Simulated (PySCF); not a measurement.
Computed IR spectrum (relative IR intensity) of a molecule C2H3BF2O. The structure is a stationary point at PBE0-D3(BJ)/def2-SVP. Other conformers were not sampled. All values below come from PySCF with PBE0-D3(BJ)/def2-SVP. Frequencies are harmonic and unscaled.

ν (cm⁻¹): 217 (vw), 547 (m), 576 (vw), 659 (w), 874 (w), 982 (m), 990 (w), 1171 (s), 1229 (m), 1392 (vs), 1471 (s), 1743 (vs), 3939 (m) (against the strongest line: vs over 80 %, s over 45 %, m over 15 %, w over 4 %, vw less)

Problem. Which molecule gave these data?
A) C=COB(F)F
B) FB1OC[C@H]1F
C) O=CCB(F)F
D) OB(F)/C=C/F

Solution. D, OB(F)/C=C/F
